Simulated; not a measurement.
Ts, 117 electrons, occupied as [Rn] 5f14 6d10 7s1 7p5 6f1 (a chosen configuration; the ground configuration is not known). All-electron calculation, non-relativistic Kohn-Sham, RPBE, spin-polarised, spherical densities, point nucleus; open shells are filled with parallel spins first (spin-orbit coupling, left out, can overturn this in heavy ions); relativity is left out, which matters for an element this heavy. Program: a radial shooting solver on a logarithmic mesh with Libxc functionals.

Normalised radial functions P(r) = r R(r), r in bohr:

r,6d down,7p down,6f up
0.002728,0.0003,0.0047,0.0000
0.003941,0.0008,0.0091,0.0000
0.005695,0.0022,0.0170,0.0000
0.008228,0.0061,0.0304,0.0000
0.01189,0.0158,0.0504,0.0001
0.01731,0.0396,0.0746,0.0003
0.02502,0.0883,0.0890,0.0009
0.03614,0.1710,0.0680,0.0029
0.05222,0.2651,-0.0098,0.0083
0.07546,0.2737,-0.1058,0.0197
0.109,0.0602,-0.0923,0.0367
0.1588,-0.3060,0.0864,0.0458
0.2294,-0.3141,0.1490,0.0216
0.3315,0.2561,-0.1075,-0.0361
0.4789,0.5413,-0.2008,-0.0685
0.692,-0.1650,0.1792,-0.0183
0.9998,-0.9603,0.3190,0.0811
1.445,-0.9098,-0.1680,0.1541
2.104,-0.3963,-0.6506,0.1779
3.04,-0.0884,-0.6247,0.1715
4.392,-0.0084,-0.3016,0.1524
6.346,-0.0003,-0.0761,0.1519
9.169,0.0000,-0.0083,0.1824
13.25,0.0000,-0.0003,0.2587
19.29,0.0000,0.0000,0.2080
27.88,0.0000,0.0000,0.0776
40.28,0.0000,0.0000,0.0106

6d down: eigenvalue -45.432 eV, 3 radial nodes at r = 0.116, 0.287, 0.650 bohr, <r> = 1.30 bohr, 90 % of the charge inside 1.88 bohr. 7p down: eigenvalue -10.487 eV, 5 radial nodes at r = 0.0504, 0.135, 0.292, 0.596, 1.31 bohr, <r> = 2.82 bohr, 90 % of the charge inside 4.09 bohr. 6f up: eigenvalue -0.421 eV, 2 radial nodes at r = 0.267, 0.744 bohr, <r> = 14.1 bohr, 90 % of the charge inside 21.9 bohr.

Empty levels of this run are not shown, since the potential may be unsettled where no density lies.

The calculation behind this took 0.84 s of wall time on one thread (processor not recorded).
